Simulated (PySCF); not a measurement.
Compound: C₄H₅B.
Z-matrix (Å and degrees, PBE0-D3(BJ)/def2-TZVP geometry), rows numbered from 1:
```
B 
C   1  1.5774
C   2  1.3366  1  105.85
C   3  1.5087  2  111.77  1     0.08
C   4  1.3366  3  111.72  2     0.01
H   1  1.1942  2  127.61  3   179.89
H   2  1.0819  1  130.46  3  -179.93
H   3  1.0861  2  126.52  1  -179.99
H   4  1.0861  3  121.73  2   179.97
H   5  1.0819  1  130.45  2  -179.99
```

Computed, not measured: PBE0-D3(BJ)/def2-TZVP geometry optimisation, gas phase (PySCF 2.14.0).

Take the most abundant isotopes and a rigid rotor. 

(1) What are A, B and C (MHz)?

(2) Classify the top.

(3) What does the inertial defect say?

(4) Give the coordinates in the principal-axis frame, origin at the centre of mass.

(5) List the rotational levels J(Ka,Kc) to J = 2 (MHz).

(6) Which lines would a microwave search look for?

(7) Estimate the classical rotational partition function at 50 K, 100 K and 298.15 K.

Results:

(1) Ia = 54.59, Ib = 65.41, Ic = 120.00 u·Å²; 505379 MHz·u·Å²/I gives A = 9258, B = 7726, C = 4212 MHz.

(2) An asymmetric top: κ = (2 × 7726 − 9258 − 4212)/(9258 − 4212) = 0.39.

(3) Planar: Δ = Ic − Ia − Ib = 0.00 u·Å². For a rigid frame Δ = −2 Σ m c², so it vanishes when all atoms lie in the ab plane; here none is more than 0.01 Å from it.

(4) The sense of each axis is arbitrary; atoms in the order of the calculation.
```tsv
atom	mass (u)	a (Å)	b (Å)	c (Å)
B1	11.009	-0.001	-1.290	0.001
C2	12.000	-1.250	-0.326	-0.001
C3	12.000	-0.753	0.915	0.000
C4	12.000	0.755	0.914	0.000
C5	12.000	1.249	-0.328	-0.001
H6	1.008	-0.002	-2.484	0.002
H7	1.008	-2.309	-0.548	-0.001
H8	1.008	-1.324	1.840	0.000
H9	1.008	1.327	1.837	0.001
H10	1.008	2.307	-0.553	-0.001
```

(5) Above 0(0,0):
J = 1: 1(0,1) 11938, 1(1,1) 13470, 1(1,0) 16984
J = 2: 2(0,2) 33429, 2(1,2) 33831, 2(1,1) 44375, 2(2,1) 48970, 2(2,0) 51355
The levels of one J sum to (2J + 1)J(J + 1)(A + B + C)/3.

(6) The dipole components are |μa| = 0.00 D, |μb| = 1.03 D, |μc| = 0.00 D; the symmetry axis of this C2v structure is b, so μa and μc vanish by symmetry and there are no a-type or c-type lines. Some lines, for components of 0.1 D or more:

```
type  branch         J(Ka,Kc)    MHz  lower level (cm⁻¹)
   b       Q  1(1,0) ← 1(0,1)   5046               0.398
   b       Q  2(2,0) ← 2(1,1)   6980               1.480
   b       Q  2(1,1) ← 2(0,2)  10946               1.115
   b       R  1(1,1) ← 0(0,0)  13470               0.000
   b       Q  2(2,1) ← 2(1,2)  15139               1.128
   b       R  2(0,2) ← 1(1,1)  19959               0.449
   b       R  2(1,2) ← 1(0,1)  21893               0.398
   b       R  2(2,1) ← 1(1,0)  31985               0.567
   b       R  2(2,0) ← 1(1,1)  37885               0.449
```

(7) Point group C2v, symmetry number σ = 2; q = (√π/σ)·√((kT/h)³/(ABC)), k/h = 20836.6 MHz/K: 1720 at 50 K, 4860 at 100 K, 25000 at 298.15 K.

Whether it is a minimum is left open (no frequencies). No vibrational averaging or centrifugal distortion is included, and the geometry carries the error of its method. Quadrupole hyperfine structure (11B) is left out.

Time and hardware: the PBE0-D3(BJ)/def2-TZVP geometry optimisation behind this (10 atoms in its input) took 57 s of wall time on one thread of Arm Neoverse V2, with a peak memory of 0.78 GiB. The host was shared with other jobs.
